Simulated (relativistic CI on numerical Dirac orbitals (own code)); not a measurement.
Forbidden transitions in Ac XXVII

Method of calculation: Dirac-Coulomb-Breit CI, separate exchange-only KLI orbitals for each configuration, model QED (radiative potential, 1s self-energy scaled to tabulated hydrogen-like ionisation energies), unscaled Slater integrals (own radial code, finite nucleus).

Configuration list (outside the closed core [Kr] 4d10): 4f14 5s2 5p, 4f14 5s 5p2, 4f14 5s2 5d, 4f14 5s 5p 5d, 4f14 5s2 5f, 4f13 5s2 5p2, 4f14 5s 5p 5f, 4f14 5s2 5g, 4f14 5p2 5d, 4f14 5s 5d2, 4f14 5s2 6s, 4f14 5s 5p 5g, 4f14 5s2 6p, 4f13 5s2 5p 5d, 4f14 5p2 6s, 4f14 5s 5p 6s, 4f14 5s 5d 6s, 4f14 5s2 6d, 4f14 5s 5p 6p, 4f14 5p2 5g, 4f14 5p3, 4f13 5p4, 4f14 5p 5d2, 4f14 5d3, 4f14 5d2 5f, 4f13 5p2 5d2, 4f14 5p 5f2, 4f14 5d 5f2, 4f14 5f3, 4f13 5p2 5f2, 4f14 5p2 5f, 4f13 5p3 5f, 4f14 5s 5d 5f. Double excitations out of closed p, d and f shells are left out; levels of such configurations are missing from the list, as are those of other unlisted configurations, and high levels can miss mixing partners. These lack a partner that the ground configuration has and come out too high: 4f13 5s2 5p 5d, 4f14 5s2 5g, 4f14 5s2 6s, 4f14 5s2 6p, 4f14 5s2 6d.

```
λ vac (nm)                        Lower                         Upper  Type   A (s⁻¹)  log gf
    7.1448        4f14 5p3 2D°_5/2 [40]        4f13 5p4 2G°_9/2 [277]    E2  1.37e+06   -4.98
    7.3837      4f14 5s2 5p 2P°_1/2 [1]     4f13 5s2 5p2 2F°_5/2 [11]    E2  1.61e+06   -5.10
    20.881    4f13 5s2 5p2 4F°_9/2 [18]     4f13 5s2 5p2 2G°_9/2 [50]    E2  3.97e+04   -5.59
    20.881    4f13 5s2 5p2 4F°_9/2 [18]     4f13 5s2 5p2 2G°_9/2 [50]    M1  4.65e+05   -4.52
    20.981    4f13 5s2 5p2 4F°_9/2 [18]    4f13 5s2 5p2 4G°_11/2 [48]    E2  7.77e+04   -5.21
    20.981    4f13 5s2 5p2 4F°_9/2 [18]    4f13 5s2 5p2 4G°_11/2 [48]    M1  6.00e+05   -4.32
    21.302    4f13 5s2 5p2 4G°_7/2 [30]     4f13 5s2 5p2 2G°_9/2 [64]    M1  7.79e+05   -4.28
    21.365     4f13 5s2 5p2 2F°_7/2 [9]     4f13 5s2 5p2 2G°_9/2 [27]    M1  7.56e+04   -5.29
    21.365     4f13 5s2 5p2 2F°_7/2 [9]     4f13 5s2 5p2 2G°_9/2 [27]    E2  9.64e+04   -5.18
    21.722    4f13 5s2 5p2 2G°_7/2 [20]     4f13 5s2 5p2 2G°_9/2 [50]    M1  5.68e+05   -4.40
    21.982    4f13 5s2 5p2 2H°_9/2 [34]     4f13 5s2 5p2 2G°_9/2 [64]    E2  9.32e+04   -5.17
    21.982    4f13 5s2 5p2 2H°_9/2 [34]     4f13 5s2 5p2 2G°_9/2 [64]    M1  6.66e+05   -4.32
    22.012   4f13 5s2 5p2 2H°_11/2 [22]     4f13 5s2 5p2 2G°_9/2 [50]    E2  8.34e+04   -5.22
    22.012   4f13 5s2 5p2 2H°_11/2 [22]     4f13 5s2 5p2 2G°_9/2 [50]    M1  1.90e+05   -4.86
    22.124   4f13 5s2 5p2 2H°_11/2 [22]    4f13 5s2 5p2 4G°_11/2 [48]    E2  8.18e+04   -5.14
    22.124   4f13 5s2 5p2 2H°_11/2 [22]    4f13 5s2 5p2 4G°_11/2 [48]    M1  6.35e+05   -4.25
    22.263     4f13 5s2 5p2 2F°_7/2 [9]    4f13 5s2 5p2 2H°_11/2 [22]    E2  9.12e+04   -5.09
    22.268      4f14 5s2 5p 2P°_1/2 [1]       4f14 5s2 5p 2P°_3/2 [2]    E2  1.20e+05   -5.45
    22.268      4f14 5s2 5p 2P°_1/2 [1]       4f14 5s2 5p 2P°_3/2 [2]    M1  7.72e+05   -4.64
    22.314    4f13 5s2 5p2 2D°_5/2 [23]     4f13 5s2 5p2 2G°_9/2 [50]    E2  5.21e+04   -5.41
    22.389    4f13 5s2 5p2 2F°_5/2 [11]     4f13 5s2 5p2 2H°_9/2 [34]    E2  8.72e+04   -5.18
    22.555    4f13 5s2 5p2 2G°_7/2 [20]    4f14 5s 5p 5d 4F°_9/2 [47]    M1  5.95e+04   -5.34
    22.698    4f13 5s2 5p2 2F°_7/2 [24]     4f13 5s2 5p2 2G°_9/2 [50]    M1  1.39e+05   -4.97
    22.774    4f13 5s2 5p2 2G°_7/2 [38]     4f13 5s2 5p2 2G°_9/2 [64]    M1  1.83e+05   -4.85
    22.966    4f13 5s2 5p2 2G°_9/2 [27]     4f13 5s2 5p2 2G°_9/2 [50]    M1  1.32e+05   -4.98
    23.088    4f13 5s2 5p2 2G°_9/2 [27]    4f13 5s2 5p2 4G°_11/2 [48]    M1  3.88e+05   -4.43
    23.554     4f13 5s2 5p2 2F°_7/2 [9]     4f13 5s2 5p2 4F°_9/2 [18]    M1  8.81e+05   -4.13
    25.070  4f13 5s2 5p 5d 4I_13/2 [92]  4f13 5s2 5p 5d 4I_15/2 [158]    M1  7.51e+05   -3.95
    25.665   4f14 5s 5p 5d 4F°_7/2 [32]     4f13 5s2 5p2 2G°_9/2 [50]    M1  7.27e+04   -5.14
    26.836   4f14 5s 5p 5d 4F°_7/2 [32]    4f14 5s 5p 5d 4F°_9/2 [47]    M1  5.85e+05   -4.20
```

Terms are leading LS components. Brackets give the number of a level in order of energy, since labels repeat. The list gives strong lines, with weight on those to low levels, among the lowest 400 of 4385 levels, so that lines to higher ones, which can be the strongest, are missing. Levels whose partners in the same complex of configurations lie outside the list can be far off, and so can their lines. Rates are taken at the computed energies, electric ones in the length gauge.

At this charge energies of transitions that change n are usually good to better than 1 %, and those within a shell (Δn = 0) to a few per cent.

LS names give the leading component of a level, which can be under half, so a name can repeat, a term be missing and a line seem to break the LS rules.

Time and hardware: the calculation behind this took 8.2 s of wall time on one thread of Intel Xeon Platinum 8488C (Sapphire Rapids). The host was shared with other jobs.
